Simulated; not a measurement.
Task: Species: Fm III. Configuration: [Xe] 4f14 5d10 5f12 6s1 6p6 7s1 (not the ground configuration). Calculated with a radial shooting solver on a logarithmic mesh with Libxc functionals: scalar-relativistic Kohn-Sham, PBE, spin-polarised, spherical densities, finite nucleus; open shells are filled with parallel spins first (spin-orbit coupling, left out, can overturn this in heavy ions); Fermi nuclear charge, rms radius 5.89 fm (estimated from 0.836 A^(1/3) + 0.57 fm). Some entries of the table are withheld. Estimate them.

| orbital | occ. | eigenvalue (hartree) | <r^2> (bohr^2) | <r> (bohr) |
|---|---|---|---|---|
| 1s up | 1 | -5239.742 | 0.0002050 | 0.01200 |
| 1s down | 1 | -5239.738 | 0.0002050 | 0.01200 |
| 2s up | 1 | -1013.138 | 0.003026 | 0.05032 |
| 2s down | 1 | -1013.136 | 0.003026 | 0.05032 |
| 2p up | 3 | -814.6183 | 0.002844 | 0.04811 |
| 2p down | 3 | -814.6158 | 0.002844 | 0.04811 |
| 3s up | 1 | -262.9739 | 0.01943 | 0.1301 |
| 3s down | 1 | -262.9613 | 0.01943 | 0.1301 |
| 3p up | 3 | -208.8950 | 0.02161 | 0.1364 |
| 3p down | 3 | -208.8817 | 0.02161 | 0.1364 |
| 3d up | 5 | -167.8434 | 0.01814 | 0.1247 |
| 3d down | 5 | -167.8325 | 0.01814 | 0.1246 |
| 4s up | 1 | -70.64543 | 0.08808 | 0.2794 |
| 4s down | 1 | -70.63553 | 0.08808 | 0.2794 |
| 4p up | 3 | -53.04009 | 0.1054 | 0.3047 |
| 4p down | 3 | -53.03099 | 0.1054 | 0.3047 |
| 4d up | 5 | -37.39915 | 0.1139 | 0.3149 |
| 4d down | 5 | -37.38896 | 0.1139 | 0.3148 |
| 4f up | 7 | -21.58125 | 0.1078 | 0.3047 |
| 4f down | 7 | -21.56737 | 0.1077 | 0.3046 |
| 5s up | 1 | -16.79073 | 0.3595 | 0.5672 |
| 5s down | 1 | -16.75373 | 0.3590 | 0.5668 |
| 5p up | 3 | -11.15289 | 0.4650 | 0.6437 |
| 5p down | 3 | -11.10669 | 0.4639 | 0.6430 |
| 5d up | 5 | -5.80752 | 0.6280 | 0.7437 |
| 5d down | 5 | -5.75048 | 0.6258 | 0.7424 |
| 6s up | 1 | -2.97438 | 1.720 | 1.241 |
| 6s down | 0 | -2.90202 | 1.731 | 1.245 |
| 6p up | 3 | -1.65144 | (1) | 1.559 |
| 6p down | 3 | -1.59292 | (2) | 1.568 |
| 5f up | 7 | -0.96101 | 1.403 | 1.074 |
| 5f down | 5 | -0.89427 | 1.419 | 1.079 |
| 7s up | 1 | -0.66330 | 10.60 | 3.084 |
| 7s down | 0 | -0.62158 | 10.55 | 3.079 |
| 6d up | 0 | -0.59554 | 6.894 | 2.446 |
| 6d down | 0 | -0.55283 | 6.927 | 2.454 |
| 7p up | 0 | -0.43207 | 18.17 | 4.039 |

Result: 
(1) 6p up <r^2> (bohr^2): 2.733
(2) 6p down <r^2> (bohr^2): 2.765

Run time: the run behind this took 0.35 s on one thread (processor not recorded).
